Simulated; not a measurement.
Basis sets compared for WO2(SMe)2 (C₂H₆O₂S₂W). Total charge 0; singlet. Geometry PBE-D4/def2-SVP. The program on 4 threads of Arm Neoverse V1 on a shared host; times are rough, and most runs start from earlier orbitals.

```csv
atom,x (Å),y (Å),z (Å)
C1,1.632,1.501,0.440
C2,-2.129,-0.082,-0.761
O3,0.910,-3.063,1.211
O4,1.002,-1.442,-1.168
S5,1.602,0.136,1.680
S6,-1.837,-1.356,0.541
W7,0.498,-1.552,0.486
H8,2.105,1.158,-0.501
H9,2.234,2.315,0.886
H10,0.613,1.881,0.236
H11,-1.800,0.917,-0.418
H12,-3.222,-0.058,-0.936
H13,-1.608,-0.356,-1.698
```

In the def2 sets W takes a core potential; there is no spin–orbit coupling. No other spin state of charge 0 was run.

| level | functions | energy (Eh) | HOMO (eV) | LUMO (eV) | wall time |
| --- | --- | --- | --- | --- | --- |
| PBE-D4/def2-SVP | 154 | -1092.9694 | -6.33 | -3.04 | 2.8 s |
| PBE0-D4/def2-SVP | 154 | -1092.9556 | -7.53 | -2.49 | 3.5 s |

Problem. Estimate the rows for PBE-D4/def2-TZVP (with forces), PBE0-D4/def2-TZVP.

Solution. 
| level | functions | energy (Eh) | HOMO (eV) | LUMO (eV) | wall time |
| --- | --- | --- | --- | --- | --- |
| PBE-D4/def2-TZVP (with forces) | 274 | -1093.5374 | -6.34 | -3.15 | 5.5 s |
| PBE0-D4/def2-TZVP | 274 | -1093.5238 | -7.49 | -2.54 | 10 s |
